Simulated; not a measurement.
Ce4+, 54 electrons, occupied as [Kr] 4d10 5s2 5p5.5 4f0.5 (fractional occupations, a model configuration).

Method: scalar-relativistic Kohn-Sham, PBE, spin-polarised, spherical densities, point nucleus; open shells are filled with parallel spins first (spin-orbit coupling, left out, can overturn this in heavy ions); computed with a radial shooting solver on a logarithmic mesh with Libxc functionals.

Energy parts (eV):
part                      energy
total                 -241024.57
kinetic                255484.41
electron-nucleus      -581652.40
Hartree                 90801.41
exchange-correlation    -5657.99

Orbitals (lengths in bohr, moments of r in powers of bohr):
1s up: occ. 1; eigenvalue (eV) -40312.50; <r> 0.02457
1s down: occ. 1; eigenvalue (eV) -40312.46; <r> 0.02457
2s up: occ. 1; eigenvalue (eV) -6489.564; <r> 0.1052
2s down: occ. 1; eigenvalue (eV) -6489.545; <r> 0.1052
2p up: occ. 3; eigenvalue (eV) -5816.117; <r> 0.09237
2p down: occ. 3; eigenvalue (eV) -5816.086; <r> 0.09237
3s up: occ. 1; eigenvalue (eV) -1430.529; <r> 0.2786
3s down: occ. 1; eigenvalue (eV) -1430.358; <r> 0.2786
3p up: occ. 3; eigenvalue (eV) -1216.385; <r> 0.2767
3p down: occ. 3; eigenvalue (eV) -1216.211; <r> 0.2767
3d up: occ. 5; eigenvalue (eV) -912.2714; <r> 0.2536
3d down: occ. 5; eigenvalue (eV) -912.1294; <r> 0.2536
4s up: occ. 1; eigenvalue (eV) -322.4164; <r> 0.6362
4s down: occ. 1; eigenvalue (eV) -321.9430; <r> 0.6362
4p up: occ. 3; eigenvalue (eV) -252.3719; <r> 0.6731
4p down: occ. 3; eigenvalue (eV) -251.8931; <r> 0.6730
4d up: occ. 5; eigenvalue (eV) -151.5134; <r> 0.7401
4d down: occ. 5; eigenvalue (eV) -151.0125; <r> 0.7397
4f up: occ. 0.5; eigenvalue (eV) -45.0683; <r> 0.9924
4f down: occ. 0; eigenvalue (eV) -44.4944; <r> 0.9917
5s up: occ. 1; eigenvalue (eV) -78.1229; <r> 1.469
5s down: occ. 1; eigenvalue (eV) -77.4253; <r> 1.470
5p up: occ. 3; eigenvalue (eV) -59.5268; <r> 1.654
5p down: occ. 2.5; eigenvalue (eV) -58.8758; <r> 1.658
5d up: occ. 0; eigenvalue (eV) -35.1944; <r> 2.136
5d down: occ. 0; eigenvalue (eV) -34.7132; <r> 2.151
6s up: occ. 0; eigenvalue (eV) -29.3423; <r> 3.097
6s down: occ. 0; eigenvalue (eV) -29.1269; <r> 3.109

The highest occupied level is 4f up at -45.068 eV. Summed over all electrons, <r^2> = 34.25 bohr^2, which gives a Langevin (diamagnetic) susceptibility term of -27.1 x 10^-6 cm^3/mol. Spin moment in Bohr magnetons: 1.

The calculation behind this took 0.28 s of wall time on one thread (processor not recorded).
